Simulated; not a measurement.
Reaction (isomerisation): `C#C[Se]C` → `C=C=C[SeH]`

Isolated molecules relaxed with PBE0-D4/def2-TZVP; ΔE leaves out vibrations. CCSD(T)/CBS adds triple-zeta CCSD(T) − MP2 to the extrapolated MP2 energy (def2 sets, frozen cores). For Se outer-core shells are correlated without core-valence functions, which leaves a few kJ/mol of doubt a bond. Scalar relativity is left out up to krypton. Each species was taken in one conformer, which may not be the lowest.

```
     species  CCSD(T)/CBS(def2) energy (Eh)
  `C#C[Se]C`                    -2517.18965
`C=C=C[SeH]`                    -2517.19234
```

Work out ΔE.

ΔE = (-2517.19234) − (-2517.18965) = -0.00269 Eh = -7.1 kJ/mol.

Largest T1 diagnostic among the species: 0.011.

Leaving LDA and LC-ωPBE aside and taking each functional with its dispersion term where it has one, the values, not all of them listed here, spread over 20.1 kJ/mol, from PBE-D4 to PBE-QIDH. LDA lies −9.5 kJ/mol from PBE without D4. From r2SCAN to r2SCAN0 (25 % exact exchange), in def2-TZVPP and without D4, ΔE moves by +3.2 kJ/mol.

Wall times of runs on species here (8 atoms): PBE-D4/def2-TZVPP single point (2 runs), 2.9 to 3 s each; PBE0-D4/def2-TZVP vibrational analysis (2 runs), 2.3 to 2.4 min each. They ran on 2 threads of Arm Neoverse V1. The hosts were shared with other jobs. The program was a development build.
